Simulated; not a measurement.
`BN([SiH2][SiH3])C(C)(C)C` + `C=CN[SiH3]` → `C=CN([SiH3])C(C)(C)C` + `BN[SiH2][SiH3]`  (substitution at a C–N bond)

Program: an electronic-structure code. Geometries: PBE0-D4/def2-TZVP. ΔE: electronic, gas phase. CBS: MP2 limit from def2 TZ/QZ plus the TZ coupled-cluster correction, frozen cores. This one scheme is used for every species. Each species was taken in one conformer, which may not be the lowest.

```csv
species,CCSD(T)/CBS(def2) energy (Eh)
`BN([SiH2][SiH3])C(C)(C)C`,-819.54605
`C=CN[SiH3]`,-424.08767
`C=CN([SiH3])C(C)(C)C`,-581.12363
`BN[SiH2][SiH3]`,-662.50812
```

(1) Work out ΔE.

Largest T1 diagnostic among the species: 0.013.

Results:

(1) ΔE = (-581.12363) + (-662.50812) − (-819.54605) − (-424.08767) = 0.00197 Eh = +5.2 kJ/mol.

Leaving LDA and LC-ωPBE aside and taking each functional with its dispersion term where it has one, the values, not all of them listed here, spread over 3.5 kJ/mol, from B2PLYP to PBE-D4.

Wall times of runs on species here: PBE0-D4/def2-TZVP vibrational analysis (2 runs), 86 s to 2 min each. They ran on 2 to 4 threads of AMD EPYC 7R13 or Arm Neoverse V2, plus one NVIDIA H100 GPU for one of the runs. Shared hosts and GPUs; development build.
